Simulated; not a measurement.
The numbers below are computed, except where a source is named.
All-electron atom: Ir25+ in [Kr] 4d8 4f6 5p2 (not the ground configuration). Code: a radial shooting solver on a logarithmic mesh with Libxc functionals. Model: Dirac Kohn-Sham, PBEsol, spin-unpolarised, spherical densities, point nucleus; open shells fill j = l - 1/2 first.

Normalised radial functions P(r) = r R(r) (large component), r in bohr:

```
   r/bohr * 5p1/2 (the largest magnitude, 1.34, reaches the edge; | marks zero)
 0.002731                             |*
 0.003556                             |*
  0.00463                             |*
 0.005981                             | *
 0.007788                             |  *
  0.01014                             |   *
   0.0131                             |    *
  0.01706                             |     *
  0.02221                             |       *
  0.02869                             |        *
  0.03736                             |       *
  0.04826                             |      *
  0.06284                             | *
  0.08183                         *   |
   0.1057                   *         |
   0.1376                 *           |
   0.1792                        *    |
   0.2315                             |      *
   0.3015                             |                *
   0.3925                             |           *
   0.5071                       *     |
   0.6603     *                       |
   0.8529  *                          |
    1.111             *               |
    1.446                        *    |
    1.868                            *|
    2.432                             *
```

5p1/2: eigenvalue -647.76 eV, 3 radial nodes at r = 0.0691, 0.202, 0.473 bohr, <r> = 0.788 bohr, 90 % of the charge inside 1.10 bohr.

Run time: the run behind this took 0.16 s of wall time on one thread (processor not recorded).
